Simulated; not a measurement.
Question: The table gives one normalised radial function P(r) = r R(r) (large component) of Lr in [Rn] 5f14 7s2 7p1 (r in bohr). Method: Dirac Kohn-Sham, exchange-only PBE, spin-unpolarised, spherical densities, finite nucleus; open shells fill j = l - 1/2 first; Fermi nuclear charge, rms radius 5.95 fm (estimated from 0.836 A^(1/3) + 0.57 fm); computed with a radial shooting solver on a logarithmic mesh with Libxc functionals.

r	P
0.001141	0.0000
0.001609	0.0000
0.002251	0.0000
0.003176	0.0000
0.004444	0.0000
0.006268	0.0001
0.008772	0.0002
0.01237	0.0007
0.01731	0.0023
0.02442	0.0071
0.03418	0.0203
0.04821	0.0554
0.06746	0.1327
0.09516	0.2794
0.1332	0.4715
0.1878	0.5936
0.2628	0.4283
0.3708	-0.1277
0.5188	-0.7834
0.7318	-1.1001
1.024	-0.9421
1.445	-0.5783
2.021	-0.2757
2.851	-0.0986
3.99	-0.0263
5.628	-0.0043
7.876	-0.0004
11.11	0.0000
15.55	0.0000
21.93	0.0000

Which n and l does it have? It may be an empty orbital.

Answer: n = 5, l = 3: the number of nodes gives n - l - 1 = 1, the rise at small r points to l (for j = l - 1/2 the large component starts outside the nucleus as r^gamma with gamma = sqrt(l^2 - (Z/c)^2) = 2.90 and the r^(l+1) term takes over further out; the orbital of l - 1 with the same j starts with the same power, but with a larger coefficient, and does not steepen), and the extent must fit the shell. The curve is that of 5f5/2; the two j differ most near the nucleus, where j = l - 1/2 has the larger amplitude, and in heavy atoms j = l - 1/2 is also the more compact. 5f5/2: eigenvalue -13.739 eV, 1 radial node at r = 0.347 bohr, <r> = 0.978 bohr, 90 % of the charge inside 1.55 bohr.

Timing: the calculation behind this took 0.23 s (wall time) on one thread (processor not recorded).
